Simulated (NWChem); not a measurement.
```
              SMILES        formula       geometry optimised at
-  -----------------  -------------  --------------------------
A         [Se](Cl)Cl          SeCl2               PBE0/def2-SVP
B           [In][Cl]  InCl, singlet               PBE0/def2-SVP
C        C1OC(=O)OC1         C3H4O3               PBE0/def2-SVP
D  C/N=C(\[SiH3])C#N       C3H6N2Si  B3LYP/6-31G* (spherical d)
```

### Question
Rank by lowest singlet excitation energy, lowest first, as NWChem gives it at PBE0/def2-SVP, TDA; def2 core potentials past Kr. Flexible species stand in one conformer each, which need not be the lowest.

### Answer
A (2.86 eV), D (3.87 eV), B (4.61 eV), C (7.18 eV)
